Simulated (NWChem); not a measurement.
|  | SMILES | formula | geometry optimised at |
|---|---|---|---|
| A | [GaH2][Cl] | GaH2Cl | B3LYP/6-31G* (spherical d) |
| B | C[Te]F | CH3FTe | PBE-D3(BJ)/def2-SVP |
| C | B[AsH2] | BAsH4 | PBE0/def2-SVP |
| D | [F][Ba][SH] | BaHSF | PBE0/def2-SVP |

**Question.** Rank by vertical ionisation energy (ΔSCF), lowest first, as NWChem gives it at PBE/def2-SVPD; def2 core potentials past Kr. Flexible species stand in one conformer each, which need not be the lowest.

**Answer.** D (8.21 eV), B (8.43 eV), C (9.71 eV), A (10.51 eV)
